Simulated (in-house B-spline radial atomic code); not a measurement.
Rf²⁺. Computed with a B-spline radial atomic code. Model: all-electron spherical atom, spin shells full or empty, radial basis limit, no spin-orbit coupling, Breit or QED, empty-state partial waves extrapolated as (l+1/2)^-4, RPA, G0W0 and static COHSEX of the highest shell as one setting changes (uncorrelated shells keep exact exchange).

Without the two-electron picture change, core correlation of heavy ions comes too large.

Given: element Rf; charge 2; filled core Rn; hamiltonian one-electron scalar X2C; mean-field start PBE0; highest l of empty states 9; nuclear rms radius 5.9532 fm; highest mean-field shell 7s.

Shell: 5f 7 7, 7s 1 1 (electrons up and down).

| lowest nl shells left uncorrelated | RPA correlation energy (hartree) | G0W0 level (eV) | G0W0 minus most complete (meV) | COHSEX level (eV) | removal by RPA minus most complete (meV) |
| --- | --- | --- | --- | --- | --- |
| 0 | -9.8416 | -24.024 | 0 | -25.934 | 0 |
| 1 | -9.4751 | -24.024 | 0.1 | -25.933 | 0 |
| 2 | -9.2331 | -24.024 | -0.2 | -25.934 | 0.3 |
| 3 | -8.5504 | -24.024 | 0.2 | -25.933 | -0.1 |
| 4 | -8.3416 | -24.025 | -1.1 | -25.936 | 1.1 |
| 5 | -7.6861 | -24.024 | -0.6 | -25.936 | 0.6 |
| 6 | -6.5749 | -24.021 | 2.5 | -25.931 | -1.6 |
| 7 | -6.3847 | -24.026 | -2.3 | -25.942 | 2.6 |
| 8 | -5.8039 | -24.026 | -1.8 | -25.944 | 1.5 |
| 9 | -4.7787 | -24.018 | 6.2 | -25.931 | -2.8 |
| 10 | -3.3045 | -23.99 | 33.8 | -25.89 | -20.5 |
| 11 | -3.1548 | -24 | 23.9 | -25.914 | -11.1 |
| 12 | ? | ? | ? | ? | ? |
| 13 | -1.7831 | -23.977 | 47.2 | -25.879 | -36.2 |
| 14 | -1.6059 | -24.005 | 18.8 | -25.943 | -31.2 |
| 15 | ? | ? | ? | ? | ? |
| 16 | -0.05644 | -23.214 | 810.1 | -24.792 | -877.1 |

Q: What follows for lowest nl shells left uncorrelated = 12?

A: RPA correlation energy -2.6684 hartree; G0W0 level -24.001 eV; G0W0 minus most complete 22.5 meV; COHSEX level -25.926 eV; removal by RPA minus most complete -11.3 meV.

Q: What follows for lowest nl shells left uncorrelated = 15?

A: RPA correlation energy -0.97126 hartree; G0W0 level -23.748 eV; G0W0 minus most complete 276.3 meV; COHSEX level -25.66 eV; removal by RPA minus most complete -297.8 meV.

Time and hardware: 17 timed runs behind this took 2.8 to 23 s of wall time each (median 12 s), on one thread of Arm Neoverse V1. The hosts were shared with other jobs, which can slow a run.
